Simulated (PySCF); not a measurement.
A calculated (PBE0, PySCF 2.14, x2c-TZVPPall with one added diffuse shell each of s, p, d, f type, the spin-free X2C one-electron Hamiltonian (Gaussian nucleus)) atom or ion has these occupied shells.

```tsv
shell	electrons	orbital energy (eV)	rms radius, mean of both spins (bohr)
1s α	1	-95689.2	0.0172
1s β	1	-95689.1	0.0172
2s α	1	-17385.6	0.0695
2s β	1	-17385.6	0.0695
2p α	3	-14876.5	0.0644
2p β	3	-14876.5	0.0644
3s α	1	-4261.9	0.177
3s β	1	-4261.9	0.177
3p α	3	-3543.6	0.181
3p β	3	-3543.5	0.181
3d α	5	-2803.3	0.165
3d β	5	-2803.3	0.165
4s α	1	-1014.3	0.386
4s β	1	-1014.2	0.386
4p α	3	-776.55	0.412
4p β	3	-776.51	0.412
4d α	5	-499.81	0.436
4d β	5	-499.78	0.436
4f α	7	-201.63	0.455
4f β	7	-201.60	0.455
5s α	1	-192.63	0.838
5s β	1	-192.55	0.838
5p α	3	-123.04	0.949
5p β	3	-122.96	0.949
5d α	5	-42.303	1.20
5d β	5	-42.166	1.20
6s α	1	-21.506	2.10
6s β	1	-20.541	2.10
6p α	3	-8.144	2.80
6p β	2	-7.440	2.80
```

Problem. Name the element and its charge.

Solution. At (astatine, neutral), in [Xe] 4f14 5d10 6s2 6p5, 2P determinant.

Timing: the PySCF run behind this needed 6.1 s (wall time) on one thread of Arm Neoverse V2. The host was shared with other jobs. Work shared with other runs, such as the integrals, isn't counted.
